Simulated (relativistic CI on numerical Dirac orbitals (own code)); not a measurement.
## Energy levels of Rn LXVI

Method of calculation: Dirac-Coulomb-Breit CI, separate exchange-only KLI orbitals for each configuration, model QED, unscaled Slater integrals (own radial code, finite nucleus).

Configuration list (outside the closed core [Ne]): 3s2 3p6 3d3, 3s2 3p5 3d4, 3s 3p6 3d4, 3s2 3p6 3d2 4s, 3s2 3p6 3d2 4p, 3s2 3p6 3d2 4d, 3s2 3p5 3d3 4s, 3s2 3p6 3d2 4f, 3s2 3p5 3d3 4p, 3s 3p6 3d3 4s, 3s2 3p6 3d 4s 4p, 3p6 3d5, 3p5 3d6, 3p5 3d5 4s, 3s2 3p6 3d 4s2, 3s2 3p6 4s2 4p, 3s2 3p6 4s2 4d, 3p6 3d4 4s, 3p5 3d4 4s2. Double excitations out of closed p, d and f shells are left out; levels of such configurations are missing from the list, as are those of other unlisted configurations, and high levels can miss mixing partners. These lack a partner that the ground configuration has and come out too high: 3s2 3p5 3d3 4p.

The lowest level is 3s2 3p6 3d3 2D_3/2, with 42 % of that term; Hund's rules for 3s2 3p6 3d3 give 4F with J = 3/2, of which the calculation keeps J, while another term leads.

```tsv
No.	Configuration	Term	J	E (Ry)	%	jj configuration (%)
1	3s2 3p6 3d3	2D	3/2	0.0000	42	3d3/2^3 (99)
2	3s2 3p6 3d3	4F	5/2	10.2359	79	3d3/2^2 3d5/2 (100)
3	3s2 3p6 3d3	4P	3/2	10.7923	38	3d3/2^2 3d5/2 (100)
4	3s2 3p6 3d3	2H	9/2	11.0597	49	3d3/2^2 3d5/2 (100)
5	3s2 3p6 3d3	2G	7/2	11.1496	51	3d3/2^2 3d5/2 (99)
6	3s2 3p6 3d3	4P	1/2	11.2936	56	3d3/2^2 3d5/2 (100)
7	3s2 3p6 3d3	2D	5/2	13.5540	50	3d3/2^2 3d5/2 (99)
8	3s2 3p6 3d3	4F	7/2	21.2355	71	3d3/2 3d5/2^2 (100)
9	3s2 3p6 3d3	4F	9/2	21.6573	48	3d3/2 3d5/2^2 (99)
10	3s2 3p6 3d3	4P	3/2	22.2012	40	3d3/2 3d5/2^2 (100)
11	3s2 3p6 3d3	2H	11/2	22.4680	100	3d3/2 3d5/2^2 (100)
12	3s2 3p6 3d3	2P	1/2	22.4725	56	3d3/2 3d5/2^2 (100)
13	3s2 3p6 3d3	4P	5/2	22.5287	44	3d3/2 3d5/2^2 (99)
14	3s2 3p6 3d3	2F	7/2	23.3772	75	3d3/2 3d5/2^2 (99)
15	3s2 3p6 3d3	2F	5/2	23.4503	47	3d3/2 3d5/2^2 (99)
16	3s2 3p6 3d3	2D	3/2	25.4127	84	3d3/2 3d5/2^2 (99)
17	3p5 3d4(3P)	4P°	3/2	25.8459	20	3p3/2^3 3d3/2^4 (98)
18	3s2 3p6 3d3	2G	9/2	32.7087	47	3d5/2^3 (100)
19	3s2 3p6 3d3	2P	3/2	34.0243	45	3d5/2^3 (99)
20	3s2 3p6 3d3	2D	5/2	34.9574	57	3d5/2^3 (99)
21	3p5 3d4(3P)	4D°	5/2	35.4992	29	3p3/2^3 3d3/2^3 3d5/2 (98)
22	3p5 3d4(5D)	4P°	1/2	36.2119	27	3p3/2^3 3d3/2^3 3d5/2 (99)
23	3p5 3d4(3P)	2D°	3/2	36.3042	25	3p3/2^3 3d3/2^3 3d5/2 (99)
24	3p5 3d4(3F)	4F°	9/2	36.4239	27	3p3/2^3 3d3/2^3 3d5/2 (98)
25	3p5 3d4(1D)	2F°	7/2	36.4667	25	3p3/2^3 3d3/2^3 3d5/2 (98)
26	3p5 3d4(3F)	4G°	11/2	36.7339	30	3p3/2^3 3d3/2^3 3d5/2 (99)
27	3p5 3d4(1G)	2G°	7/2	37.0324	20	3p3/2^3 3d3/2^3 3d5/2 (97)
28	3s2 3p5 3d4	2D°	5/2	37.5580	23	3p3/2^3 3d3/2^3 3d5/2 (98)
29	3p5 3d4(3F)	4D°	3/2	37.9315	22	3p3/2^3 3d3/2^3 3d5/2 (96)
30	3p5 3d4(3F)	4D°	5/2	38.2190	24	3p3/2^3 3d3/2^3 3d5/2 (98)
```

Energies count from the lowest computed level; ° marks odd parity. Percentages are summed over parent terms; the parents shown are those of the largest component, closed shells are left out there. Filled j subshells are mostly left out of the jj labels.

The mean weight of the leading LS term, summed over parents, in these 30 levels is 45 %, and that of the leading jj configuration (from the same eigenvectors) 99 %, so jj coupling describes them better and the LS labels are nominal.

At this charge energies of transitions that change n are usually good to better than 1 %, and those within a shell (Δn = 0) to a few per cent.

LS names give the leading component of a level, which can be under half, so a name can repeat, a term be missing and a line seem to break the LS rules.

Time and hardware: the run behind this took 0.97 s on one thread of Intel Xeon 6975P-C (Granite Rapids). The host was shared, so the time is rough.
